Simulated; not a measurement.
An input meant for [TcH9]2- (TcH9²⁻) (charge -2, singlet).

```yaml
crystal:
  periodic: [false, false, false]
  atoms:
    - {symbol: Tc, position_ang: [-0.000026, -0.000019, 0.000016]}
    - {symbol: H, position_ang: [0.840456, 1.439133, -0.001594]}
    - {symbol: H, position_ang: [-1.668222, 0.020916, -0.005354]}
    - {symbol: H, position_ang: [0.806789, -1.458108, 0.006823]}
    - {symbol: H, position_ang: [1.206609, -0.010669, 1.204684]}
    - {symbol: H, position_ang: [1.214147, -0.017739, -1.196942]}
    - {symbol: H, position_ang: [-0.591091, 1.045601, 1.208429]}
    - {symbol: H, position_ang: [-0.583368, 1.038416, -1.218283]}
    - {symbol: D, position_ang: [-0.616463, -1.025223, 1.213445]}
    - {symbol: H, position_ang: [-0.608832, -1.032317, -1.211214]}
basis:
  gaussian: {orbitals: def2-mTZVP}
total_charge: -2
hamiltonian: {xc: {name: r2SCAN50}}
scf: {omitted_lower_state_checks: [starts]}
output: {forces: true}
```

```sh
$ dft run in.yaml --threads 4 --pin off --events-out ev --progress --plain --max-ram 3916MiB
```

(1) Predict how the program answers.

## Answers

(1) The program refused the input. An element symbol is wrong.
```
Error: YAML parse error: error: line 12 column 16: `D` is not an element symbol (H … Og, case-exact)
10 |     - {symbol: H, position_ang: [-0.591091, 1.045601, 1.208429]}
11 |     - {symbol: H, position_ang: [-0.583368, 1.038416, -1.218283]}
12 |     - {symbol: D, position_ang: [-0.616463, -1.025223, 1.213445]}
13 |     - {symbol: H, position_ang: [-0.608832, -1.032317, -1.211214]}
14 | basis:
```

Run time: the run behind this (10 atoms in its input) lasted 0.05 s of wall time on 4 threads of Arm Neoverse V1. The host was shared with other jobs. The program was a development build.
